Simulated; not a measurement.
The seaborgium ion Sg5+, configuration [Rn] 5f14 6d1. All-electron calculation, Dirac Kohn-Sham, PBE, spin-unpolarised, spherical densities, finite nucleus; open shells fill j = l - 1/2 first; Fermi nuclear charge, rms radius 5.97 fm (estimated from 0.836 A^(1/3) + 0.57 fm). Program: a radial shooting solver on a logarithmic mesh with Libxc functionals.

Normalised radial functions P(r) = r R(r) (large component), r in bohr:

r	6d3/2	6d5/2
0.0007396	0.0000	0.0000
0.0008611	0.0000	0.0000
0.001002	0.0001	0.0000
0.001158	0.0001	0.0000
0.001348	0.0001	0.0000
0.001569	0.0002	0.0000
0.001827	0.0002	0.0001
0.002109	0.0003	0.0001
0.002456	0.0004	0.0001
0.002859	0.0006	0.0002
0.003302	0.0008	0.0003
0.003844	0.0011	0.0005
0.004475	0.0016	0.0007
0.005209	0.0022	0.0011
0.006016	0.0031	0.0016
0.007004	0.0044	0.0024
0.008153	0.0062	0.0036
0.009492	0.0087	0.0054
0.01096	0.0119	0.0078
0.01276	0.0167	0.0114
0.01486	0.0231	0.0165
0.0173	0.0318	0.0235
0.01997	0.0426	0.0325
0.02325	0.0572	0.0451
0.02707	0.0755	0.0614
0.03126	0.0964	0.0805
0.03639	0.1217	0.1045
0.04237	0.1490	0.1313
0.04932	0.1754	0.1587
0.05696	0.1956	0.1817
0.06632	0.2060	0.1976
0.0772	0.1983	0.1977
0.08987	0.1654	0.1748
0.1038	0.1075	0.1270
0.1208	0.0195	0.0484
0.1407	-0.0861	-0.0518
0.1625	-0.1843	-0.1512
0.1891	-0.2600	-0.2364
0.2202	-0.2791	-0.2728
0.2563	-0.2220	-0.2379
0.296	-0.0977	-0.1337
0.3446	0.0828	0.0333
0.4012	0.2661	0.2167
0.467	0.3933	0.3599
0.5394	0.4168	0.4108
0.6279	0.3187	0.3476
0.731	0.1098	0.1705
0.851	-0.1642	-0.0832
0.9828	-0.4307	-0.3452
1.144	-0.6674	-0.5928
1.332	-0.8201	-0.7688
1.538	-0.8701	-0.8466
1.791	-0.8255	-0.8308
2.085	-0.7026	-0.7298
2.427	-0.5365	-0.5749
2.803	-0.3726	-0.4116
3.263	-0.2223	-0.2539
3.799	-0.1133	-0.1341
4.422	-0.0482	-0.0594
5.107	-0.0178	-0.0228
5.946	-0.0049	-0.0066

6d3/2: eigenvalue -53.128 eV, 3 radial nodes at r = 0.124, 0.322, 0.779 bohr, <r> = 1.77 bohr, 90 % of the charge inside 2.57 bohr. 6d5/2 (empty): eigenvalue -50.772 eV, 3 radial nodes at r = 0.130, 0.335, 0.812 bohr, <r> = 1.85 bohr, 90 % of the charge inside 2.68 bohr.

Time and hardware: the run behind this took 0.28 s of wall time on one thread (processor not recorded).
